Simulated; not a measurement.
Ac VII, 83 electrons, occupied as [Hg] 6p3.

Calculated with a radial shooting solver on a logarithmic mesh with Libxc functionals: scalar-relativistic Kohn-Sham, exchange-only LDA, spin-polarised, spherical densities, point nucleus; open shells are filled with parallel spins first (spin-orbit coupling, left out, can overturn this in heavy ions).

Energy parts (eV):
total: -698626.12
kinetic: 811798.56
electron-nucleus: -1755628.55
Hartree: 256649.69
exchange: -11445.83

Orbitals (lengths in bohr, moments of r in powers of bohr; r(90%) holds 90 % of the orbital's charge):
| orbital | occ. | eigenvalue (eV) | r(90%) | <r^2> |
|---|---|---|---|---|
| 1s up | 1 | -107105.9 | 0.0264 | 0.0002870 |
| 1s down | 1 | -107105.7 | 0.0264 | 0.0002870 |
| 2s up | 1 | -19824.39 | 0.0939 | 0.004308 |
| 2s down | 1 | -19824.31 | 0.0939 | 0.004308 |
| 2p up | 3 | -16656.14 | 0.0910 | 0.003793 |
| 2p down | 3 | -16656.03 | 0.0910 | 0.003793 |
| 3s up | 1 | -4989.879 | 0.228 | 0.02762 |
| 3s down | 1 | -4989.789 | 0.228 | 0.02762 |
| 3p up | 3 | -4103.167 | 0.238 | 0.02928 |
| 3p down | 3 | -4103.070 | 0.238 | 0.02928 |
| 3d up | 5 | -3295.291 | 0.223 | 0.02432 |
| 3d down | 5 | -3295.201 | 0.223 | 0.02432 |
| 4s up | 1 | -1285.663 | 0.483 | 0.1288 |
| 4s down | 1 | -1285.522 | 0.483 | 0.1287 |
| 4p up | 3 | -995.7173 | 0.524 | 0.1494 |
| 4p down | 3 | -995.5648 | 0.524 | 0.1494 |
| 4d up | 5 | -691.1245 | 0.559 | 0.1641 |
| 4d down | 5 | -690.9587 | 0.559 | 0.1641 |
| 4f up | 7 | -363.1926 | 0.590 | 0.1687 |
| 4f down | 7 | -363.0196 | 0.590 | 0.1687 |
| 5s up | 1 | -324.6814 | 1.01 | 0.5681 |
| 5s down | 1 | -324.3013 | 1.01 | 0.5675 |
| 5p up | 3 | -236.7468 | 1.15 | 0.7245 |
| 5p down | 3 | -236.2958 | 1.14 | 0.7219 |
| 5d up | 5 | -141.5064 | 1.39 | 1.037 |
| 5d down | 5 | -140.6993 | 1.38 | 1.022 |
| 6s up | 1 | -99.7109 | 2.15 | 2.602 |
| 6s down | 1 | -96.6282 | 2.13 | 2.556 |
| 6p up | 3 | -76.5612 | 2.51 | 3.541 |
| 6p down | 0 | -72.9393 | 2.51 | 3.525 |

The highest occupied level is 6p up at -76.561 eV. For comparison, the ionisation energy in NIST's Atomic Spectra Database is 79 eV (theoretical). In exact Kohn-Sham theory the highest level is minus the ionisation energy, but local and semilocal functionals leave it too shallow, through self-interaction and a potential that decays too fast; potentials with the right tail come closer. Spin moment in Bohr magnetons: 3. Summed over all electrons, <r^2> = 37.21 bohr^2, which gives a Langevin (diamagnetic) susceptibility term of -29.5 x 10^-6 cm^3/mol.

Cost: the run behind this took 0.33 s (wall time) on one thread (processor not recorded).
